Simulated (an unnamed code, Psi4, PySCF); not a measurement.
sulfolane (C4H8O2S), singlet, geometry from GFN2-xTB. Base run: PySCF with CCSD(T)/STO-3G.

The PySCF input:
```python
from pyscf import gto, scf, cc

mol = gto.Mole()
mol.atom = '''
    O     1.599527    0.875451   -0.676870
    S     0.602141    0.398753    0.241387
    O     0.786503    0.704641    1.633386
    C    -1.066395    0.927887   -0.299577
    C    -1.607022   -0.314401   -0.972772
    C    -1.150763   -1.511876   -0.132773
    C     0.351035   -1.401616    0.012803
    H    -1.617656    1.197006    0.596054
    H    -0.960681    1.781152   -0.959337
    H    -2.694366   -0.288813   -1.053931
    H    -1.188259   -0.397225   -1.977514
    H    -1.442733   -2.450882   -0.604557
    H    -1.618134   -1.461242    0.852482
    H     0.753413   -1.918410    0.876248
    H     0.884786   -1.682331   -0.889848
'''
mol.basis = 'sto-3g'
mol.charge = 0
mol.spin = 0
mol.verbose = 4
mol.build()

mf = scf.RHF(mol)
mf.kernel()

mycc = cc.CCSD(mf)
mycc.kernel()
et = mycc.ccsd_t()
print('E(CCSD(T)) = %.10f' % (mycc.e_tot + et))
```

The same geometry, method and basis name were run in the unnamed code and Psi4 and PySCF, at each program's defaults and at the settings that a row names. The base is PySCF at its defaults. Differences at the defaults can come from grids, fitting, cores and function types together.

```csv
code and settings,ΔE vs base (mEh),basis functions,E (Eh),SCF cycles
"PySCF, defaults (exact integrals, spherical functions, all electrons correlated)",0.000,47,-695.20593,10
"Psi4, defaults (exact integrals, spherical functions, all electrons correlated)",0.000,47,-695.20593,12
"unnamed code, defaults (factorised integrals, spherical functions, frozen core)",3.121,47,-695.20281,-
"PySCF, frozen core",3.084,47,-695.20285,10
"Psi4, exact integrals, spherical functions, frozen core",3.085,47,-695.20285,12
"unnamed code, high accuracy, frozen core",3.085,47,-695.20285,-
```
